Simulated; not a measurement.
All-electron atom: the radium ion Ra2+ in [Rn] (the NIST ground configuration).

All-electron calculation, scalar-relativistic Kohn-Sham, Slater X-alpha with alpha = 0.695, spin-polarised, spherical densities, finite nucleus; Fermi nuclear charge, rms radius 5.7211 fm. Program: a radial shooting solver on a logarithmic mesh with Libxc functionals.

Energy parts (eV):
| part | energy |
|---|---|
| total | -679145.59 |
| kinetic | 784277.20 |
| electron-nucleus | -1706557.63 |
| Hartree | 254883.90 |
| exchange | -11749.06 |

Orbitals (lengths in bohr, moments of r in powers of bohr; r(max) is where P^2 peaks; r(90%) holds 90 % of the orbital's charge):
orbital  occ.  eigenvalue (eV)  r(90%)   <1/r>       <r^4>    r(max)
1s          2        -104092.7  0.0269   113.4   2.478e-07  0.008792
2s          2        -19148.69  0.0955   26.71  0.00003465   0.05169
2p          6        -16153.80  0.0922   22.83  0.00003023   0.04364
3s          2        -4759.990   0.232   9.878    0.001228    0.1460
3p          6        -3918.074   0.241   8.773    0.001420    0.1476
3d         10        -3133.711   0.226   8.183    0.001091    0.1203
4s          2        -1176.148   0.492   4.295     0.02556    0.3260
4p          6        -900.3765   0.533   3.816     0.03488    0.3463
4d         10        -604.9850   0.569   3.445     0.04477    0.3501
4f         14        -285.4371   0.605   3.090     0.05730    0.3073
5s          2        -254.1698    1.03   1.897      0.5034    0.6878
5p          6        -171.4303    1.18   1.638      0.8417    0.7642
5d         10         -80.9230    1.46   1.325       1.966    0.8805
6s          2         -46.5085    2.38  0.7837       13.91     1.512
6p          6         -27.8740    2.98  0.6216       34.06     1.823

The highest occupied level is 6p at -27.874 eV. For comparison, the ionisation energy in NIST's Atomic Spectra Database is 31 eV (theoretical). In exact Kohn-Sham theory the highest level is minus the ionisation energy, but local and semilocal functionals leave it too shallow, through self-interaction and a potential that decays too fast; potentials with the right tail come closer.

Beside tabulated values, note that scalar-relativistic runs lack spin-orbit coupling.

Cost: the run behind this took 0.37 s of wall time on one thread (processor not recorded).
